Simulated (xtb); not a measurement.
H$_{6}$Al$_{2}$O$_{2}$, singlet, at a GFN2-xTB geometry (such geometries of metal compounds can be far from the true shape).

The xtb input:
```
$ xtb mol.xyz --gfn 0 --chrg 0 --uhf 0 --json

# file mol.xyz
10

Al     1.36847946     0.15965929     0.00308650
Al    -1.36847946    -0.15965929    -0.00308650
O     -0.14081808     1.20708910    -0.00529499
H     -0.25165723     2.15719961    -0.00946273
H      2.06409913     0.24681461     1.37200260
H      2.07156492     0.23568967    -1.36267493
O      0.14081808    -1.20708910     0.00529499
H      0.25165723    -2.15719961     0.00946273
H     -2.07156492    -0.23568967     1.36267493
H     -2.06409913    -0.24681461    -1.37200260
```

**Question.** What does this run give for the partial charges in atom order, HOMO-LUMO gap, total energy?

**Answer.** 
| Quantity | Value |
|---|---|
| partial charges in atom order | Al1 0.32, Al2 0.32, O3 -0.48, H4 0.21, H5 -0.03, H6 -0.03, O7 -0.48, H8 0.21, H9 -0.03, H10 -0.03 |
| HOMO-LUMO gap | 5.64 eV |
| total energy | -12.6183 Eh |
